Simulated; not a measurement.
Reading a saddle point

A first-order saddle point of C3H12AlN, singlet, PBE0-D4/def2-TZVP, with one imaginary mode of 1412i cm⁻¹:

```csv
atom,x (Å),y (Å),z (Å)
Al1,-0.0142,-0.3557,-0.0355
C2,0.1311,1.7565,0.4946
C3,-1.6260,-1.0658,0.8184
C4,1.7662,-1.1501,0.1416
H5,-0.1309,1.2618,-0.8203
N6,-0.3407,0.3629,-1.7852
H7,-0.7623,2.3627,0.6621
H8,0.3917,1.3335,1.4784
H9,0.9670,2.4137,0.2392
H10,-2.5062,-0.4430,0.6298
H11,-1.5150,-1.1447,1.9045
H12,-1.8576,-2.0715,0.4511
H13,1.8074,-2.1367,-0.3328
H14,2.5445,-0.5364,-0.3233
H15,2.0514,-1.2918,1.1891
H16,-1.2636,0.3724,-2.1966
H17,0.3573,0.3320,-2.5151
```

Basis: def2-TZVPP and def2-QZVPP; cores frozen in the correlated methods. Extrapolation: Hartree–Fock as exp(−7.88 √X), correlation as X^−2.97.

Q: Which contacts change along the imaginary mode, and what lies on either side? (Judge from chemistry; the calculation decides.)

A: The calculation gives: The step is C₃H₉Al ([CH3][Al]([CH3])[CH3]) + NH₃ → C₂H₈AlN ([CH3][Al]([CH3])[NH2]) + CH₄, with the molecules in contact on both sides. Shortening one way: Al1–N6, C2–H5; lengthening the same way: Al1–C2, H5–N6.
```tsv
pair	one side (Å)	saddle (Å)	other side (Å)
Al1–N6	2.09	1.92	1.78
C2–H5	2.97	1.43	1.09
Al1–C2	1.98	2.18	3.30
H5–N6	1.01	1.34	3.01
```

Q: Which side is lower, and how far does the saddle lie above each? (Judge from chemistry; the value comes from the calculation.)

A: The calculation gives: The side with Al1–N6, C2–H5 short is lower by 1.76 kcal/mol; the saddle lies 33.04 kcal/mol above it and 31.27 kcal/mol above the other (CCSD(T) at an estimated basis limit (MP2 extrapolated from triple and quadruple zeta, plus CCSD(T) − MP2 in triple zeta); electronic energies).

The T1 diagnostic stays at or below 0.010. The start structure is not quite a true minimum (one mode of 80i cm⁻¹).

The step is the kind of exchange with an N–H group that builds nitride films in atomic layer and chemical vapour deposition.

Labels in which every atom is bracketed show which atoms are joined, not bond orders.

For scale, one of the runs: CCSD(T)/def2-TZVPP, 334 basis functions, launched by `dft run in.yaml --threads 8 --pin off --events-out ev --progress --plain --max-ram 19148MiB`. Hardware: 8 CPU threads of a Oxide Virtual Turin-like, shared host. Wall time 4 min; peak host memory 15 GiB.
